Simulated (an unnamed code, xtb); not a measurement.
**C3H8Al−: which of two structures lies lower**

Structure X is a singlet given by its coordinates and structure Y is a singlet given by its coordinates. Both are isolated ions in the gas phase, relaxed with r2SCAN-D4/def2-SVPD.

X (Å):

```xyz
12

C     0.4523   -0.0140    1.0484
C    -0.2237   -1.3810    1.3410
C    -0.7272    0.9516    0.7522
Al   -1.7149   -0.7188    0.1096
H     1.1621    0.3379    1.8357
H     1.0589   -0.1156    0.1276
H     0.4339   -2.2544    1.1807
H    -0.5623   -1.4106    2.3957
H    -1.4693   -1.0669   -1.4798
H    -3.2958   -0.9610    0.5010
H    -0.4485    1.8341    0.1485
H    -1.1524    1.3232    1.7055
```

Close contacts (Å): C1–C2 1.55, C1–C3 1.55, C2–Al4 2.04, C3–Al4 2.04, C1–H5 1.12, C1–H6 1.11, C2–H7 1.10, C2–H8 1.11, C3–H11 1.10, C3–H12 1.11, Al4–H9 1.65, Al4–H10 1.65.

Y (Å):

```yaml
atoms:
  - { symbol: C, position_ang: [1.5432, -0.0227, 1.1976] }
  - { symbol: C, position_ang: [0.4453, -0.8074, 1.1044] }
  - { symbol: C, position_ang: [-0.6174, -0.7726, 0.0938] }
  - { symbol: Al, position_ang: [-2.3450, 0.1140, 0.8104] }
  - { symbol: H, position_ang: [1.7672, 0.7340, 0.4377] }
  - { symbol: H, position_ang: [2.2174, -0.0872, 2.0566] }
  - { symbol: H, position_ang: [0.2836, -1.5257, 1.9231] }
  - { symbol: H, position_ang: [-0.3081, -0.2325, -0.8185] }
  - { symbol: H, position_ang: [-0.9452, -1.7907, -0.1848] }
  - { symbol: H, position_ang: [-2.0733, 1.7089, 1.0584] }
  - { symbol: H, position_ang: [-3.5019, -0.1105, -0.3366] }
  - { symbol: H, position_ang: [-2.7669, -0.6421, 2.2049] }
```

Close contacts (Å): C1–C2 1.35, C2–C3 1.47, C3–Al4 2.07, C1–H5 1.10, C1–H6 1.09, C2–H7 1.10, C3–H8 1.10, C3–H9 1.11, Al4–H10 1.64, Al4–H11 1.64, Al4–H12 1.64.

Question: Which of the two would you expect CCSD(T)/def2-SVPD + ΔMP2/def2-TZVPPD electronic energies to favour?

Answer: Not settled: CCSD(T)/def2-SVPD + ΔMP2/def2-TZVPPD gives E(Y) − E(X) = +1.01 kcal/mol, but this leans on the basis-set step: CCSD(T) alone gives +0.09 kcal/mol.

Level by level:

```
                               level             geometry  E(Y) − E(X) (kcal/mol)  departure from the last row (kcal/mol)  job, with rough time for the two
                            GFN2-xTB             GFN2-xTB                    −10.98                                  −11.98                      optimisation
                           HF/STO-3G             GFN2-xTB                    +28.83                                  +27.82              single point, 0.28 s
       r2SCAN-D4/def2-SVPD//GFN2-xTB             GFN2-xTB                     −0.71                                   −1.72               single point, 5.1 s
                 r2SCAN-D4/def2-SVPD  r2SCAN-D4/def2-SVPD                     +1.51                                   +0.50                optimisation, 77 s
                        HF/def2-SVPD  r2SCAN-D4/def2-SVPD                     −4.12                                   −5.13           part of the CCSD(T) run
                       MP2/def2-SVPD  r2SCAN-D4/def2-SVPD                     +2.31                                   +1.30           part of the CCSD(T) run
                   CCSD(T)/def2-SVPD  r2SCAN-D4/def2-SVPD                     +0.09                                   −0.92                      single point
CCSD(T)/def2-SVPD + ΔMP2/def2-TZVPPD  r2SCAN-D4/def2-SVPD                     +1.01                                                        single point, 55 s
```

GFN2-xTB, r2SCAN-D4/def2-SVPD//GFN2-xTB, HF/def2-SVPD put the two in the other order. CCSD(T)/def2-SVPD finds them nearly level. The largest departure from CCSD(T)/def2-SVPD + ΔMP2/def2-TZVPPD is that of HF/STO-3G, 27.82 kcal/mol. The last row adds to CCSD(T) the change of the MP2 difference between the two basis sets, here +0.92 kcal/mol.

With thermal terms from frequencies at re-optimised GFN2-xTB minima (ideal gas, soft modes damped towards free rotors, one conformer each, 298.15 K, 1 atm): the zero-point term adds −3.56 kcal/mol; ΔH is −1.70 and ΔG −4.11 kcal/mol.

The correlated steps freeze 8 core orbitals. Run with the unnamed code, xtb 6.7.1; the last row on 4 threads of Arm Neoverse N1 on a shared host.
